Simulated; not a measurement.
The radium ion Ra5+, 83 electrons, occupied as [Hg] 6p3. Method: Dirac Kohn-Sham, PBEsol, spin-unpolarised, spherical densities, finite nucleus; open shells fill j = l - 1/2 first; Fermi nuclear charge, rms radius 5.7211 fm; computed with a radial shooting solver on a logarithmic mesh with Libxc functionals.

Unscreened Slater integrals over Kohn-Sham orbitals (eV). Large and small components are both included.

\begin{tabular}{lr}
integral & value \\ \hline
F0(6p3/2,6p3/2) & 12.618 \\
F2(6p3/2,6p3/2) & 6.9837 \\
F0(6p3/2,6p1/2) & 13.171 \\
G2(6p3/2,6p1/2) & 6.9875 \\
F0(6p3/2,6s1/2) & 13.677 \\
G1(6p3/2,6s1/2) & 8.3913 \\
F0(6p3/2,5d5/2) & 15.222 \\
F2(6p3/2,5d5/2) & 5.2722 \\
G1(6p3/2,5d5/2) & 1.6546 \\
G3(6p3/2,5d5/2) & 1.5798 \\
F0(6p1/2,6p1/2) & 13.850 \\
F0(6p1/2,6s1/2) & 14.484 \\
G1(6p1/2,6s1/2) & 9.9859 \\
F0(6p1/2,5d5/2) & 16.463 \\
G3(6p1/2,5d5/2) & 2.2616 \\
F0(6s1/2,6s1/2) & 15.251 \\
F0(6s1/2,5d5/2) & 17.779 \\
G2(6s1/2,5d5/2) & 3.4620 \\
F0(5d5/2,5d5/2) & 24.425 \\
F2(5d5/2,5d5/2) & 12.954 \\
F4(5d5/2,5d5/2) & 8.7879 \\
\end{tabular}

The calculation behind this took 0.21 s of wall time on one thread (processor not recorded).
